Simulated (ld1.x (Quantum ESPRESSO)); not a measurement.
# Building the TM potential for phosphorus (P) (LDA (PZ), scalar-relativistic).

| Quantity | Value |
| --- | --- |
| Element | phosphorus (P) |
| Generator | ld1.x (Quantum ESPRESSO) 7.5 |
| Type | norm-conserving Troullier–Martins (Kleinman–Bylander form) |
| Functional | LDA (PZ) |
| Relativity | scalar-relativistic |
| Frozen core | [He] |
| Valence charge | 13 |
| Reference configuration | 2s2 2p6 3s2 3p3 |
| Partial waves | 2s (bound): rc 0.65 bohr; 2p (bound): rc 0.50 bohr; 3d channel at 0.25 Ry: rc 0.65 bohr |
| Local potential | the d channel |
| Core correction | none |

Occupied shells without a wave of their own: 3p, 3s. They enter only through the test configuration that unscreens the potential.

All-electron outer shells of the reference configuration (LDA (PZ), scalar-relativistic, ld1.x):

```json
{"shell": "1s", "level (eV)": "-2076.07", "outermost node (bohr)": "–", "outermost maximum (bohr)": "0.07"}
{"shell": "2s", "level (eV)": "-173.14", "outermost node (bohr)": "0.14", "outermost maximum (bohr)": "0.42"}
{"shell": "2p", "level (eV)": "-124.52", "outermost node (bohr)": "–", "outermost maximum (bohr)": "0.35"}
{"shell": "3s", "level (eV)": "-14.02", "outermost node (bohr)": "0.66", "outermost maximum (bohr)": "1.56"}
{"shell": "3p", "level (eV)": "-5.60", "outermost node (bohr)": "0.64", "outermost maximum (bohr)": "1.83"}
```

Question: Does the generator finish with these settings?

Answer: Yes, a potential is produced.

Question: Tests: 2s2 2p6 3s2 3p2; 2s2 2p6 3s2 3p1; 2s2 2p6 3s2 3p0; 2s2 2p6 3s1 3p3; 2s2 2p6 3s2 3p3.3; 2s2 2p5 3s2 3p3; 2s1 2p6 3s2 3p3. Which has the largest error in its energy relative to the reference configuration, and how large is it?

Answer: 2s2 2p6 3s1 3p3, with -195 meV (all-electron minus pseudo) on +18.89 eV.

A Bessel basis up to 400 Ry misses an occupied level by 0.02 Ry, so cutoffs and ghosts were not judged.

Time and hardware: the calculation behind this needed 1.1 s of wall time on one thread (processor not recorded).
